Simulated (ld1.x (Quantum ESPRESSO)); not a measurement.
**PBEsol RRKJ dataset for Te (Z = 52), scalar-relativistic all-electron reference.**

```
Element                 : Te
Generator               : ld1.x (Quantum ESPRESSO) 7.5
Type                    : norm-conserving RRKJ (Kleinman–Bylander form)
Functional              : PBEsol
Relativity              : scalar-relativistic
Frozen core             : [Kr] 4d10
Valence charge          : 6
Reference configuration : 5s2 5p3.5 (charge +0.5)
Partial waves           : 5p (bound): rc 2.25 bohr; 5s (bound): rc 1.90 bohr
Local potential         : the s channel
Core correction         : Bessel-smoothed model core inside 1.40 bohr
```

(1) Is a potential produced?

Answers

(1) No. ld1.x (Quantum ESPRESSO) 7.5 stopped with "compute_phi: phi has nodes before r_c": the RRKJ expansion in Bessel functions gave a pseudo-wave with a node inside its radius. Before that it printed "This function has    1 nodes for 0 < r <    2.223".

The run behind this lasted 0.09 s of wall time on one thread (processor not recorded).
